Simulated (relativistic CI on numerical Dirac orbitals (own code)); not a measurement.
## Fm+: what numerical and physical settings do to a radial Dirac CI calculation

Reference input:

```
atom Fm  Z=100  charge=1  electrons=99
nucleus A=257  rms_radius_fm=5.8852
hamiltonian dirac-coulomb  breit=on  qed=on  c_scale=1
orbitals kli  potential=per-configuration
slater_scale 1
correlation none
mixing on
grid step=0.0125 r_max=161.8
scf mixing=0.4 start=green max_iterations=150 tolerance=2e-08 node_fill=0.05
configurations
  [Rn] 5f12 7s
  [Rn] 5f13
  [Rn] 5f12 7p
end
```

Computed lowest total energy -34775.59391 Ha, first excitation 1103.3 cm⁻¹, 40 SCF steps. Runs with settings changed; * marks those that are bad on purpose (the QED terms keep the true α when c is scaled):

```
                                                    Changed    Outcome     Lowest level    ΔE (Ha)  First excitation (cm⁻¹)  SCF steps  Message
                                         speed of light × 2  converged     5f13 2F°_7/2       2820                   4096.7         38         
                                            grid step 0.008  converged  5f12 7s 4H_13/2  -0.000198                   1103.3         40         
                           Breit term off, Slater scale 0.6  converged  5f12 7s 4H_13/2      -51.2                    658.9         40         
grid step 0.03, SCF tolerance 0.0001, speed of light × 1.25  converged  5f12 7s 4H_13/2       1530                    782.9         30         
                                           SCF mixing 2.5 *  converged  5f12 7s 4H_13/2  -1.86e-08                   1103.3         81         
                               nuclear radius 588.5172 fm *  converged     5f13 2F°_7/2       6330                  16346.7         38
```

With so few configurations and no correlation, terms lie too far apart (by 10 to 50 % near neutrality), their order can be wrong, and levels of other configurations are missing.
